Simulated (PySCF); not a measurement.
**Telling isomers of C$_{7}$H$_{6}$F$_{3}$P apart by NMR**

Computed data (PySCF): σ from GIAO-PBE0/pcSseg-1, GFN2-xTB geometry. No relativistic terms, fast rotation and ring inversion assumed for equivalent nuclei, no solvent, a single conformation.

References, each an isolated molecule treated in the same way: ¹H (31.72 ppm), ¹³C (186.93 ppm) against TMS. Splittings of carbon signals by F and P are missing where no couplings were computed. Where no couplings were computed, multiplicities follow the n + 1 count of equivalent neighbours, and m marks all less simple cases (inequivalent or close neighbours, rings, F or P nearby). Shifts are as computed. Against solution values, carbons near 30 ppm lie about +3 ppm off and those near 130 ppm about +5 ppm. Of 1211 compounds with measured shifts, 218 miss one by over three times the rms of a fit or turn the order of signals round; such compounds aren't used in these exercises.

(1) Tabulate the signals of `Cc1ccc(C(F)(F)F)pc1`, `C=CC1=C(C)P1C(F)=C(F)F`, `Cc1cccc(C(F)(F)F)p1`, `C=CP(C#CC)C(F)=C(F)F`, `C=Cc1c[pH]cc1C(F)(F)F` and their relative energies.

(2) What is the quickest way to tell Cc1cccc(C(F)(F)F)p1 from C=Cc1c[pH]cc1C(F)(F)F?

(3) What is the quickest way to tell Cc1ccc(C(F)(F)F)pc1 from C=Cc1c[pH]cc1C(F)(F)F?

(4) What is the quickest way to tell Cc1ccc(C(F)(F)F)pc1 from C=CP(C#CC)C(F)=C(F)F?

## Answers

(1) 
```json
{"SMILES": "Cc1ccc(C(F)(F)F)pc1", "carbon types": "3×C 3×CH 1×CH3", "δC": "166.7, 163.9, 151.5, 140.0, 136.1, 135.4, 27.7", "δH": "9.05 (m, 1H), 8.46 (m, 1H), 7.78 (m, 1H), 2.72 (s, 3H)", "E rel. (kcal/mol)": "0.0"}
{"SMILES": "C=CC1=C(C)P1C(F)=C(F)F", "carbon types": "4×C 1×CH 1×CH2 1×CH3", "δC": "172.1, 139.5, 136.3, 131.7, 128.8, 124.1, 16.8", "δH": "7.28 (m, 1H), 6.22 (m, 1H), 6.15 (m, 1H), 2.71 (m, 3H)", "E rel. (kcal/mol)": "84.4"}
{"SMILES": "Cc1cccc(C(F)(F)F)p1", "carbon types": "3×C 3×CH 1×CH3", "δC": "181.1, 170.4, 141.5, 137.0, 135.6, 135.2, 27.9", "δH": "8.34 (m, 1H), 8.19 (m, 1H), 7.97 (m, 1H), 2.99 (m, 3H)", "E rel. (kcal/mol)": "1.0"}
{"SMILES": "C=CP(C#CC)C(F)=C(F)F", "carbon types": "4×C 1×CH 1×CH2 1×CH3", "δC": "170.7, 142.6, 140.5, 133.0, 117.4, 76.7, 6.1", "δH": "6.40 (m, 1H), 6.34 (m, 1H), 6.23 (m, 1H), 2.27 (s, 3H)", "E rel. (kcal/mol)": "96.0"}
{"SMILES": "C=Cc1c[pH]cc1C(F)(F)F", "carbon types": "3×C 3×CH 1×CH2", "δC": "157.1, 149.6, 147.5, 139.0, 135.9, 131.2, 125.8", "δH": "7.60 (m, 1H), 7.21 (m, 1H), 7.14 (m, 1H), 6.20 (m, 1H), 5.69 (m, 1H), 5.33 (m, 1H)", "E rel. (kcal/mol)": "32.4"}
```

Energies are electronic energies at PBE0/pcSseg-1 on these geometries, without zero-point or thermal terms, each for the one conformer computed, which needn't be the lowest.

(2) Both give the same number of carbon signals, but DEPT or the intensities differ. The first has a methyl carbon on an aromatic ring (CH3) at 27.9 ppm, the second a terminal =CH2 carbon at 125.8 ppm. Their most deshielded carbons lie at 181.1 and 157.1 ppm. In the proton spectra the most deshielded non-exchanging signals are 8.34 (m, 1H) and 7.60 (m, 1H).

(3) Both give the same number of carbon signals, but DEPT or the intensities differ. The first has a methyl carbon on an aromatic ring (CH3) at 27.7 ppm, the second a terminal =CH2 carbon at 125.8 ppm. Their most deshielded carbons lie at 166.7 and 157.1 ppm. In the proton spectra the most deshielded non-exchanging signals are 9.05 (m, 1H) and 7.60 (m, 1H).

(4) Both give the same number of carbon signals, but DEPT or the intensities differ. The first has an aromatic CH at 163.9 ppm, the second a terminal =CH2 carbon at 133.0 ppm. Their most deshielded carbons lie at 166.7 and 170.7 ppm. In the proton spectra the most deshielded non-exchanging signals are 9.05 (m, 1H) and 6.40 (m, 1H).

Time and hardware: 5 timed runs behind this (PBE0/pcSseg-1 NMR shielding; inputs of 17 atoms) took 46 s to 2.6 min of wall time each (median 61 s), on one thread of various Arm Neoverse and Intel Xeon processors (where recorded). Some hosts were shared with other jobs, which can slow a run.
